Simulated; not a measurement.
Coupled-cluster diagnostics for the cluster Al2B3.

Geometry of the doublet (PBE0-D4/def2-SVP):

```xyz
5

B     0.9680    0.2298   -1.4844
B    -0.3334    0.0598   -0.6727
B     1.2878    0.0709    0.0258
Al    0.1677   -0.1889    1.6912
Al   -2.0901   -0.1717    0.4402
```

Correlated methods freeze 13 core orbitals. In CCSD on the charge 0 doublet the largest single amplitude is 0.22, so its Hartree–Fock determinant may place the open shell otherwise than the density functionals do. The structure comes from a short search, and lower isomers may exist.

Geometry of the charge 0 quartet (PBE0-D4/def2-SVP):

```csv
atom,x (Å),y (Å),z (Å)
B1,-0.5060,0.2304,1.8289
B2,-0.1051,-0.5364,0.3373
B3,-0.1416,1.0827,0.5859
Al4,0.4151,0.9201,-1.4196
Al5,0.3376,-1.6967,-1.3325
```

**Question.** Estimate the CCSD(T) correlation energy, the shares of MP2 and (T), T1 and the reference's ⟨S²⟩ for: charge 0, doublet, own geometry in def2-TZVPP; charge 0, quartet, own geometry in def2-TZVPP; charge 1, singlet, vertical in def2-TZVPP; and the rough time on 4 threads of Arm Neoverse V1 on a shared host.

**Answer.** 
```
                          state       basis  correlation (eV)  MP2 share (%)  (T) share (%)     T1  ⟨S²⟩ (pure)  wall time                                          remarks
charge 0, doublet, own geometry  def2-TZVPP           -12.494           82.9            8.8  0.080  1.62 (0.75)       45 s  large T1 (0.080), spin-contaminated (⟨S²⟩ 1.62)
charge 0, quartet, own geometry  def2-TZVPP           -11.785           85.0            8.2  0.062  3.97 (3.75)       46 s  large T1 (0.062), spin-contaminated (⟨S²⟩ 3.97)
    charge 1, singlet, vertical  def2-TZVPP           -13.110           88.8            9.9  0.052  0.00 (0.00)       15 s        large T1 (0.052), restricted SCF unstable
```
Customary marks for T1 are 0.02 (closed shells), 0.045 (open shells) and about 0.05 (3d metals). T1 exceeds 0.02 in 3 of 3 rows and 0.045 in 3; the higher it lies, the less the single-reference result can be trusted.
